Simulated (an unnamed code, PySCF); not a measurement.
Species: CF2, net charge 0, triplet state. SMILES: F[C]F
Geometry from a B3LYP-D3(BJ)/def2-TZVP (unnamed code) optimisation:
```
C
F 1 1.3178
F 1 1.3178 2 119.61
```
Charge 0, spin multiplicity 3.

Quantity: vertical ionisation energy (to the doublet state of charge +1; each state is the SCF solution reached for its spin), in eV. Conventions: valence correlation only, UHF/UKS for unpaired electrons, spin-orbit terms neglected. Non-relativistic. CBS(X,Y): correlation extrapolated as X^-3; Hartree-Fock from the larger set. The bracket is a focal-point correction in the basis named.

RI-MP2/CBS(aug-cc-pVTZ,aug-cc-pVQZ)+[CCSD(T)-MP2]/aug-cc-pVTZ (unnamed code) gives 9.54 eV.

**Question.** Another calculation gave 9.59 eV. Which level was it?
A) PBE/def2-TZVPD (unnamed code)
B) M06-2X/def2-TZVPD (PySCF)
C) r2SCAN/def2-TZVPD (unnamed code)
D) wB97X-V/def2-TZVPD (unnamed code)

**Answer.** C, r2SCAN/def2-TZVPD (unnamed code). The others give 9.46 (wB97X-V), 9.75 (M06-2X), 9.26 (PBE) eV.
